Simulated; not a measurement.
Total energies of In(CNMe)H3 (C₂H₆InN) from the program at r2SCAN-D4/def2-TZVPD, gas phase (1 Eh = 27.2114 eV = 2625.5 kJ/mol). The reference geometry is relaxed at r2SCAN-D4/def2-SVP.

Cartesian coordinates in Å:
```
In -1.677 -1.091 1.718
C -0.152 -0.100 0.153
N 0.591 0.385 -0.606
C 1.489 0.969 -1.525
H 1.558 0.340 -2.425
H 2.484 1.056 -1.066
H 1.131 1.969 -1.808
H -1.540 0.136 2.942
H -0.811 -2.583 1.935
H -3.073 -1.082 0.682
```

```tsv
state	geometry	energy (Eh)
charge 0 singlet	reference	-324.67014
charge -1 doublet	reference	-324.65243
free In atom (doublet)	–	-190.18157
free C atom (triplet)	–	-37.83299
free N atom (quartet)	–	-54.58108
free H atom (doublet)	–	-0.49993
```

In the def2 sets In takes a core potential; there is no spin–orbit coupling.

(1) Work out the vertical electron affinity, to the doublet.

(2) What is the binding energy per atom against free atoms?

(1) E(charge 0 singlet) − E(charge -1 doublet) = -324.67014 − (-324.65243) = -0.01771 Eh = -0.48 eV; negative, so the extra electron isn't bound.

(2) Atoms: 1 × (-190.18157) + 2 × (-37.83299) + 1 × (-54.58108) + 6 × (-0.49993) = -323.42821 Eh. Binding: -323.42821 − (-324.67014) = 1.24193 Eh = 33.79 eV, or 3.38 eV for each of 10 atoms (no zero-point energy, no counterpoise term).

At r2SCAN-D4/def2-TZVPD the highest occupied level of the charge -1 doublet lies above zero (up to 1.75 eV). By energy differences it is unbound by 0.48 eV (vertical, against the charge 0 singlet, at r2SCAN-D4/def2-TZVPD) and held by the finite basis.

Run times: of two timed runs behind this (r2SCAN-D4/def2-TZVPD single point; inputs of 10 atoms), the shorter took 4 s of wall time and the longer 36 s, on 4 threads of Arm Neoverse V2. Launch command: `dft run in.yaml --threads 4 --pin off --events-out ev --progress --plain --max-ram 3916MiB`. The hosts were shared, and the program was a development build.
